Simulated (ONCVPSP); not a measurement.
Scattering properties, ONCV potential for Es (Z = 99)

einsteinium (Es), optimised norm-conserving Vanderbilt (ONCV), made with ONCVPSP 4.0.1 (PBE, scalar-relativistic). Core [Xe] 4f14 5d10, reference 5f11 6s2 6p6 7s1 (charge +1). Waves: 6s+7s: rc 1.80 bohr, ncon 4, nbas 8, qcut 6.6 1/bohr, 2 projectors; 6p: rc 2.50 bohr, ncon 4, nbas 7, qcut 5 1/bohr, 3 projectors, debl 1.2 Ha; d scattering state at 0.21 Ha: rc 2.30 bohr, ncon 4, nbas 8, qcut 4.4 1/bohr, 2 projectors, debl 1.1 Ha; 5f: rc 1.25 bohr, ncon 3, nbas 7, qcut 11.3 1/bohr, 2 projectors, debl 0.6 Ha. Local part: polynomial inside 1.15 bohr (lpopt 5, dvloc0 0 Ha). Core correction: Teter function, fcfact 2.25, rcfact 1.1.

In the d channel the program set the typed energies aside and used 0.050, 1.150 Ha.

The phase is arctan(r·R′/R) of the radial function R(r), unwrapped; energies in Ha, scanned from -4 to 5 Ha. A pole is an energy at which the radial function vanishes at the test radius. The pseudo phase is shifted by a multiple of π to meet the all-electron one at the reference energy, and phase errors are pseudo minus all-electron; the curves can meet again beyond the range given. Levels narrower than the energy grid can be missing from the lists of poles.

```csv
channel,radius (bohr),reference energy (Ha),"poles, all-electron","poles, pseudo",unbroken range about the reference energy with phases within 0.05 rad,phase error 1 Ha above the reference energy (rad)
s,1.83,-0.35,-1.72,-1.72,the whole range,-0.000
p,2.53,-1.15,"-0.92, 3.19","-0.92, 2.90, 3.21",below 2.9,+0.000
d,2.33,0.05,0.98,"0.98, 3.89",below 2.7,-0.000
f,1.27,-0.41,1.44,1.44,the whole range,-0.000
```

Note: ghosts flagged at negative energy: s at -205.7 eV; GHOST(+) flagged for p at 78.9 eV, d at 104.6 eV. A true bound ghost makes a file unfit for plane-wave use.

Phases in the d channel:

```json
{"E (Ha)": "-3.98", "all-electron": "1.378", "pseudo": "1.377"}
{"E (Ha)": "-3.50", "all-electron": "1.360", "pseudo": "1.359"}
{"E (Ha)": "-3.02", "all-electron": "1.336", "pseudo": "1.335"}
{"E (Ha)": "-2.54", "all-electron": "1.302", "pseudo": "1.302"}
{"E (Ha)": "-2.06", "all-electron": "1.251", "pseudo": "1.250"}
{"E (Ha)": "-1.58", "all-electron": "1.161", "pseudo": "1.161"}
{"E (Ha)": "-1.10", "all-electron": "0.961", "pseudo": "0.960"}
{"E (Ha)": "-0.62", "all-electron": "0.262", "pseudo": "0.261"}
{"E (Ha)": "-0.14", "all-electron": "-0.990", "pseudo": "-0.990"}
{"E (Ha)": "0.34", "all-electron": "-1.384", "pseudo": "-1.384"}
{"E (Ha)": "0.82", "all-electron": "-1.535", "pseudo": "-1.535"}
{"E (Ha)": "1.30", "all-electron": "-1.633", "pseudo": "-1.633"}
{"E (Ha)": "1.78", "all-electron": "-1.728", "pseudo": "-1.729"}
{"E (Ha)": "2.26", "all-electron": "-1.874", "pseudo": "-1.878"}
{"E (Ha)": "2.74", "all-electron": "-2.266", "pseudo": "-2.328"}
{"E (Ha)": "3.22", "all-electron": "-3.646", "pseudo": "-3.939"}
{"E (Ha)": "3.70", "all-electron": "-4.316", "pseudo": "-4.535"}
{"E (Ha)": "4.18", "all-electron": "-4.498", "pseudo": "-6.641"}
{"E (Ha)": "4.66", "all-electron": "-4.581", "pseudo": "-7.626"}
```

The ONCVPSP run behind this needed 7.1 s of wall time on one thread (processor not recorded).
